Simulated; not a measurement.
Values are calculated unless marked as measured or tabulated.
Species: the praseodymium ion Pr23+. Configuration: [Ar] 3d10 4s2 4p5.75 4d0.25 (fractional occupations, a model configuration). Code: a radial shooting solver on a logarithmic mesh with Libxc functionals. Model: Dirac Kohn-Sham, LDA (Slater exchange, Perdew-Wang correlation), spin-unpolarised, spherical densities, finite nucleus; open shells fill j = l - 1/2 first; Fermi nuclear charge, rms radius 4.8919 fm.

Normalised radial functions P(r) = r R(r) (large component), r in bohr:

```
   r/bohr * 3d5/2, o 4s1/2, + 4p3/2 (the largest magnitude, 2.06, reaches the edge; | marks zero, & curves that meet)
0.0008493                             &o
 0.001088                             &o
 0.001384                             & o
 0.001773                             & o
 0.002272                             & o
 0.002888                             &  o
 0.003701                             &  o
 0.004743                             &   o
 0.006078                             *+   o
 0.007726                             *+   o
 0.009901                             *+   o
  0.01269                             * +  o
  0.01613                             *  + o
  0.02067                             |* o+
  0.02649                             |&   +
  0.03367                           o | *    +
  0.04315                        o    |   *   +
  0.05529                     o       |     * +
  0.07085                     o       |      +  *
  0.09007                       o     |   +         *
   0.1154                           +o|                   *
   0.1479                     +       |      o                *
    0.188                 +           |           o              *
    0.241                   +         |          o              *
   0.3088                           + |o                   *
   0.3925                  o          |         +   *
    0.503         o                   |      *           +
   0.6446          o                  | *                +
    0.826                  o          |*           +
     1.05                         o   *    +
    1.346                            o*+
    1.724                             &
```

3d5/2: eigenvalue -1566.4 eV, 0 radial nodes, <r> = 0.245 bohr, 90 % of the charge inside 0.382 bohr. 4s1/2: eigenvalue -873.77 eV, 3 radial nodes at r = 0.0297, 0.118, 0.317 bohr, <r> = 0.573 bohr, 90 % of the charge inside 0.812 bohr. 4p3/2: eigenvalue -785.77 eV, 2 radial nodes at r = 0.107, 0.321 bohr, <r> = 0.596 bohr, 90 % of the charge inside 0.852 bohr.

The calculation behind this took 0.15 s of wall time on one thread (processor not recorded).
